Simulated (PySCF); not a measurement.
A mixed set of molecules. Theory: TDDFT PBE0/def2-SVPD, vertical, gas phase, core orbitals frozen in the response (PySCF). Geometries: GFN2-xTB; one conformer of each isolated species. Triplets are in the Tamm–Dancoff approximation.

Question: Rank by computed lowest singlet excitation energy, highest first.
A. `CO[C@@H]1C[C@@H](F)[C@H]2O[C@H]21`
B. `O=CC1(F)CCOCC1`
C. `C#CCC(=O)[SiH2]S`
D. `O=C1CSC=C1[SiH3]`
E. `C=C[SiH2]OC=C=S`

Answer: A (7.20 eV), B (4.11 eV), D (3.89 eV), C (3.60 eV), E (1.63 eV).

```json
{"SMILES": "CO[C@@H]1C[C@@H](F)[C@H]2O[C@H]21", "S1 (eV)": "7.20", "α (au)": "74.3", "HOMO (eV)": "-7.77", "first f ≥ 0.01 (nm)": "172", "gap (eV)": "8.38", "LUMO (eV)": "0.61", "S1 mainly": "H→L (91%)"}
{"SMILES": "O=CC1(F)CCOCC1", "S1 (eV)": "4.11", "α (au)": "74.5", "HOMO (eV)": "-7.60", "first f ≥ 0.01 (nm)": "181", "gap (eV)": "6.21", "LUMO (eV)": "-1.39", "S1 mainly": "H→L (55%)"}
{"SMILES": "O=C1CSC=C1[SiH3]", "S1 (eV)": "3.89", "α (au)": "96.1", "HOMO (eV)": "-6.95", "first f ≥ 0.01 (nm)": "289", "gap (eV)": "5.04", "LUMO (eV)": "-1.90", "S1 mainly": "H-1→L (97%)"}
{"SMILES": "C#CCC(=O)[SiH2]S", "S1 (eV)": "3.60", "α (au)": "94.8", "HOMO (eV)": "-7.32", "first f ≥ 0.01 (nm)": "214", "gap (eV)": "5.50", "LUMO (eV)": "-1.82", "S1 mainly": "H-1→L (72%)"}
{"SMILES": "C=C[SiH2]OC=C=S", "S1 (eV)": "1.63", "α (au)": "100.8", "HOMO (eV)": "-6.10", "first f ≥ 0.01 (nm)": "263", "gap (eV)": "3.39", "LUMO (eV)": "-2.71", "S1 mainly": "H→L (100%)"}
```

H and L stand for HOMO and LUMO.

Without π bonds the low states are Rydberg-like; a valence basis with one diffuse set may place them up to an eV too high.

Run times: 5 timed runs behind this (TDDFT PBE0/def2-SVPD; inputs of 13 to 18 atoms) took 36 s to 1.8 min of wall time each (median 58 s), on one thread of various Arm Neoverse processors. The hosts were shared, so the times are rough.
